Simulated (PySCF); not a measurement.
Vertical excitations of a molecule C2H4N2OSi from TDDFT-B3LYP/def2-SVPD (PySCF), as energy in eV (oscillator strength): 4.85 (0.000), 5.77 (0.205), 6.62 (0.000), 6.88 (0.105), 6.93 (0.005), 7.12 (0.001), 7.20 (0.000), 7.36 (0.076), 7.46 (0.043), 7.47 (0.000). Lowest triplet (TDA): 4.03 eV. The structure is a stationary point at B3LYP-D3(BJ)/def2-SVP. One conformer was computed; it need not be the lowest.

**Question.** Which structure fits?
(A) N#C/C=N/[SiH2]O
(B) C1=NC=N[SiH2]O1
(C) N#C/N=C\[SiH2]O
(D) N#C/N=C/O[SiH3]

**Answer.** D, N#C/N=C/O[SiH3]
